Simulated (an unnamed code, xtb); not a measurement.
# C2H3F3Ge: 4 structures ranked

4 gas-phase structures of C2H3F3Ge, from a drawn sample of its isomers (lower ones may exist). Each was relaxed with GFN2-xTB; where two conformers were screened, the lower at r2SCAN-D4/def2-SVP is listed:

A. `F/C=[CH]/[GeH]([F])[F]`, a singlet
B. `F/C=[CH]\[GeH]([F])[F]`, a singlet
C. `C=[CH][Ge]([F])([F])[F]`, a singlet
D. `C=[C](F)[GeH]([F])[F]`, a singlet

Q: Which do you expect lowest at r2SCAN-D4/def2-SVP, and how would the others follow?

A: Calculated order at r2SCAN-D4/def2-SVP: C (0.0), B (27.5), A (28.5), D (32.9) kcal/mol.

Energies above the lowest of each column, in kcal/mol:

```
structure  GFN2-xTB  HF/STO-3G  r2SCAN-D4/def2-SVP
        C       0.0        0.0                 0.0
        B      20.1        7.4                27.5
        A      22.2        7.8                28.5
        D      22.7       11.4                32.9
```

Every level run on C puts it lowest or level with the lowest. Some further structures that were screened fall inside this span and aren't listed. Flexible structures stand in one conformer each, not always the lowest. Frequencies (GFN2-xTB) were run for B alone.

Over these structures GFN2-xTB departs from r2SCAN-D4/def2-SVP by 3.0 kcal/mol on average once a common shift is removed. The r2SCAN-D4/def2-SVP energy: about 2.1 s on a shared host. (unnamed code, xtb 6.7.1.)

Hardware for the timed runs behind this: 2 threads of Intel Xeon Platinum 8259CL (Skylake/Cascade Lake). The machines were shared, and the unnamed code was a development build.
